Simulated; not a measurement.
All-electron atom: Bi2+ in [Xe] 4f14 5d9 6s2 6p1 7s1 (not the ground configuration).

Method: scalar-relativistic Kohn-Sham, PBE, spin-polarised, spherical densities, point nucleus; open shells are filled with parallel spins first (spin-orbit coupling, left out, can overturn this in heavy ions); computed with a radial shooting solver on a logarithmic mesh with Libxc functionals.

Energy parts (hartree):
| part | energy |
|---|---|
| total | -21528.5639 |
| kinetic | 24430.3865 |
| electron-nucleus | -53744.8518 |
| Hartree | 8179.4446 |
| exchange-correlation | -393.5432 |

Orbitals (lengths in bohr, moments of r in powers of bohr):
orbital  occ.  eigenvalue (hartree)       <r^4>      <r>
1s up       1             -3333.800   3.322e-07  0.01578
1s down     1             -3333.798   3.322e-07  0.01578
2s up       1             -599.8441  0.00004772  0.06646
2s down     1             -599.8394  0.00004771  0.06646
2p up       3             -513.1312  0.00003998  0.06055
2p down     3             -513.1269  0.00003998  0.06055
3s up       1             -145.5847    0.001708   0.1716
3s down     1             -145.5823    0.001708   0.1715
3p up       3             -120.8187    0.001919   0.1737
3p down     3             -120.8160    0.001919   0.1737
3d up       5             -95.98605    0.001474   0.1575
3d down     5             -95.98221    0.001473   0.1575
4s up       1             -34.21604     0.03697   0.3770
4s down     1             -34.21088     0.03697   0.3770
4p up       3             -26.10326     0.04985   0.4025
4p down     3             -26.09831     0.04983   0.4025
4d up       5             -16.84234     0.06645   0.4224
4d down     5             -16.83661     0.06638   0.4224
5s up       1              -6.82529      0.8450   0.8290
5s down     1              -6.79837      0.8419   0.8282
4f up       7              -6.64503      0.1036   0.4408
4f down     7              -6.63802      0.1031   0.4406
5p up       3              -4.53771       1.471   0.9430
5p down     3              -4.50630       1.464   0.9419
5d up       5              -1.97170       4.377    1.198
5d down     4              -1.93427       4.328    1.195
6s up       1              -1.35208       27.90    1.980
6s down     1              -1.30556       27.93    1.979
6p up       1              -0.87918       68.04    2.454
6p down     0              -0.83275       67.93    2.457
7s up       1              -0.46057       634.5    4.400

The highest occupied level is 7s up at -12.533 eV. The configuration is held as typed, so some empty levels lie below it. Summed over all electrons, <r^2> = 66.64 bohr^2, which gives a Langevin (diamagnetic) susceptibility term of -52.8 x 10^-6 cm^3/mol. Spin moment in Bohr magnetons: 3. The density falls to 0.001 e/bohr^3 at r = 4.89 bohr.

Time and hardware: the run behind this took 0.37 s (wall time) on one thread (processor not recorded).
